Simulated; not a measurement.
Species: the radon ion Rn3+. Configuration: [Hg] 6p3.

Method: scalar-relativistic Kohn-Sham, Slater X-alpha with alpha = 1.042, spin-polarised, spherical densities, point nucleus; open shells are filled with parallel spins first (spin-orbit coupling, left out, can overturn this in heavy ions); computed with a radial shooting solver on a logarithmic mesh with Libxc functionals.

Energy parts (hartree):
part                   energy
total             -23759.5918
kinetic            27268.0727
electron-nucleus  -59368.7056
Hartree             8968.1617
exchange            -627.1206

Orbitals (lengths in bohr, moments of r in powers of bohr; <r^-3> diverges for s and p1/2; r(max) is where P^2 peaks):
orbital  occ.  eigenvalue (hartree)   <1/r>  <r^-3>    r(max)       <r^4>
1s up       1             -3643.394   109.7       -  0.009102   2.758e-07
1s down     1             -3643.388   109.7       -  0.009102   2.758e-07
2s up       1             -667.5889   25.83       -   0.05325  0.00003878
2s down     1             -667.5866   25.83       -   0.05325  0.00003878
2p up       3             -567.0048   22.26   36240   0.04475  0.00003324
2p down     3             -567.0011   22.26   36240   0.04475  0.00003324
3s up       1             -165.6713   9.575       -    0.1501    0.001372
3s down     1             -165.6681   9.575       -    0.1501    0.001372
3p up       3             -137.1746   8.553    8604    0.1512    0.001564
3p down     3             -137.1712   8.553    8604    0.1512    0.001564
3d up       5             -109.9616   7.999    1013    0.1231    0.001195
3d down     5             -109.9585   7.999    1013    0.1231    0.001195
4s up       1             -40.97642   4.158       -    0.3354     0.02867
4s down     1             -40.97133   4.159       -    0.3354     0.02867
4p up       3             -31.60133   3.713    2192    0.3552     0.03868
4p down     3             -31.59573   3.714    2192    0.3552     0.03866
4d up       5             -21.31451   3.356   232.1    0.3588     0.04967
4d down     5             -21.30841   3.357   232.2    0.3588     0.04964
4f up       7             -10.06784   3.002   50.15    0.3163     0.06538
4f down     7             -10.06139   3.002   50.17    0.3163     0.06528
5s up       1              -9.10377   1.820       -    0.7113      0.5851
5s down     1              -9.08968   1.821       -    0.7114      0.5822
5p up       3              -6.32579   1.573   467.4    0.7894      0.9809
5p down     3              -6.30840   1.576   468.9    0.7894      0.9646
5d up       5              -3.23927   1.260   37.18    0.9145       2.390
5d down     5              -3.20167   1.274   38.03    0.9122       2.228
6s up       1              -2.15020  0.7534       -     1.583       15.31
6s down     1              -1.98978  0.7747       -     1.551       14.40
6p up       3              -1.50651  0.6223   74.97     1.875       31.01
6p down     0              -1.31604  0.6309   78.74     1.840       31.65

The highest occupied level is 6p up at -40.994 eV. Summed over all electrons, <r^2> = 45.15 bohr^2, which gives a Langevin (diamagnetic) susceptibility term of -35.8 x 10^-6 cm^3/mol.

Time and hardware: the calculation behind this took 0.41 s (wall time) on one thread (processor not recorded).
